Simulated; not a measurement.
Br$_{3}$Sb, charge +1, doublet, at a GFN2-xTB geometry (a state made from the parent by changing its charge; the spin is typed, not shown lowest) (core potentials on Sb), with bond 3-1 at 1.25 times its length.

Here is a job for the program.
Input:
```yaml
crystal:
  periodic: [false, false, false]
  atoms:
    - {symbol: Sb, position_ang: [-0.00424655, -0.01061037, 0.90041461]}
    - {symbol: Br, position_ang: [0.54273096, -2.14698769, -0.46015488]}
    - {symbol: Br, position_ang: [1.99558679, 1.93930998, -0.73964408]}
    - {symbol: Br, position_ang: [-2.13216325, 0.61312260, -0.44024549]}
basis:
  gaussian:
    orbitals: def2-SV_P_.json
hamiltonian:
  xc: hf
total_charge: 1
magnetization: {spin_polarized: true, initial_magnetization: 1}
scf: {lower_state_search: off}
```
The basis file holds def2-SV(P) in the JSON format of the Basis Set Exchange.

Question: Predict the number of basis functions from HF/def2-SV(P) run with an electronic-structure code.

Answer: 122

Question: Predict the <S^2> from HF/def2-SV(P).

Answer: 0.759

Question: What total energy does HF/def2-SV(P) give?

Answer: -7955.3243 Eh
